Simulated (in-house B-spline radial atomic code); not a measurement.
**Cf70+: [Ar] 3d10**

Level of theory: Dirac-Hartree-Fock, average of configuration, Fermi nucleus of rms radius 5.84348 fm; calculated with an all-electron radial atomic-structure program (B-spline basis).

Effective charges: Z_r = [3n² - l(l+1)]/(2<r>) from the radius, Z_e = n√(-2ε) from the energy, and Slater's rules. Values are occupation-weighted means over j. An effective charge above Z reflects the relativistic contraction of the inner shells.

| shell | electrons | ε (eV) | <r> (bohr) | Z_r | Z_e | Slater |
| --- | --- | --- | --- | --- | --- | --- |
| 1s | 2 | -140810 | 0.0124 | 120.99 | 101.73 | 97.70 |
| 2s | 2 | -30931 | 0.05101 | 117.62 | 95.36 | 93.85 |
| 2p | 6 | -26520 | 0.04825 | 103.63 | 88.30 | 93.85 |
| 3s | 2 | -11267 | 0.1309 | 103.14 | 86.33 | 86.75 |
| 3p | 6 | -10006 | 0.1342 | 93.12 | 81.35 | 86.75 |
| 3d | 10 | -8842.9 | 0.1234 | 85.09 | 76.48 | 76.85 |

The least bound orbital is 3d5/2 at -8739 eV, while the most diffuse is 3p3/2 (<r> = 0.1402 bohr against 0.1255 bohr): energy order and size order differ.

Spin-orbit splittings of the orbital energies (j = l + 1/2 above j = l - 1/2 when positive): 2p 5305 eV, 3p 1315 eV, 3d 259.7 eV.

For the 1s electron the small component carries 14.8 % of the norm, the zero-frequency Breit interaction raises the level by 628.8 eV, self-energy by 455.4 eV, and vacuum polarisation lowers it by 125.2 eV.

The density falls to 0.001 bohr⁻³ at 0.4767 bohr; Σ<r²> = 0.36684 bohr² gives, by the non-relativistic formula and without the paramagnetism of open shells, a Langevin diamagnetic susceptibility of -0.2905×10⁻⁶ cm³/mol.

A run of the calculation behind this took 0.24 s of wall time on one thread (processor not recorded).
